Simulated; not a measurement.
Coupled-cluster diagnostics for Cu(CO)Cl (CuCClO).

Geometry of the singlet (r2SCAN-D4/def2-TZVP):

```xyz
4

Cu   -0.575    0.083    0.300
C     0.983   -0.142   -0.513
O     1.980   -0.286   -1.034
Cl   -2.388    0.345    1.247
```

Correlated methods freeze 16 core orbitals.

(1) Estimate the CCSD(T) correlation energy, the shares of MP2 and (T), T1 and the reference's ⟨S²⟩ for: charge 0, singlet, own geometry in def2-TZVPP; charge 1, doublet, vertical in def2-TZVPP; and the rough time on 4 threads of Arm Neoverse V2 on a shared host.

## Answers

(1) 
```json
{"state": "charge 0, singlet, own geometry", "basis": "def2-TZVPP", "correlation (eV)": "-29.530", "MP2 share (%)": "101.8", "(T) share (%)": "5.0", "T1": "0.027", "⟨S²⟩ (pure)": "0.00 (0.00)", "wall time": "24 s"}
{"state": "charge 1, doublet, vertical", "basis": "def2-TZVPP", "correlation (eV)": "-28.320", "MP2 share (%)": "100.9", "(T) share (%)": "4.7", "T1": "0.033", "⟨S²⟩ (pure)": "0.76 (0.75)", "wall time": "2.2 min"}
```
Customary marks for T1 are 0.02 (closed shells), 0.045 (open shells) and about 0.05 (3d metals). T1 exceeds 0.02 in 2 of 2 rows and 0.045 in 0; the higher it lies, the less the single-reference result can be trusted.
